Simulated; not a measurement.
Relaxation path of C2H9FSi2 (intended: SMILES C[Si](C)(F)[SiH3]) (all coordinates scaled by 0.85). Level of theory: PBE/def2-TZVP, restricted.

SMILES: C[Si](C)(F)[SiH3]
```xyz
14

C      0.8655    -1.2628    -0.2539
Si     0.2339     0.0350     0.4045
C      0.7152     1.3208    -0.3904
F      0.6535     0.1316     1.7714
Si    -1.6585    -0.0791     0.3292
H      0.5880    -1.3255    -1.1529
H      0.5773    -2.0264     0.2183
H      1.8061    -1.2070    -0.2181
H      0.3377     2.0912     0.0007
H      0.4378     1.2562    -1.2893
H      1.6556     1.3782    -0.3547
H     -2.0186    -0.1632    -0.8646
H     -2.0374    -1.0932     0.9536
H     -2.1560     0.9442     0.8460
```
Charge 0, spin multiplicity 1.

Energy above the end point at the optimiser's evaluations (trial steps that it rejected included):

```
evaluation | kcal/mol
        1 | ############################## 259.81
        2 | ######## 71.21
        3 | # 11.32
        4 |  1.43
        5 |  0.47
        6 |  0.78
        7 |  0.13
        8 |  0.01
        9 |  0.00
       10 |  0.00
```

Distances along the way (Å):

```csv
evaluation,Si2–Si5,C1–Si2,Si2–C3
1,1.90,1.59,1.59
2,2.13,1.67,1.67
4,2.31,1.86,1.86
6,2.37,1.88,1.88
8,2.36,1.87,1.87
10,2.36,1.88,1.88
```

Outcome: the intended bonds are there; minimum (Cs).
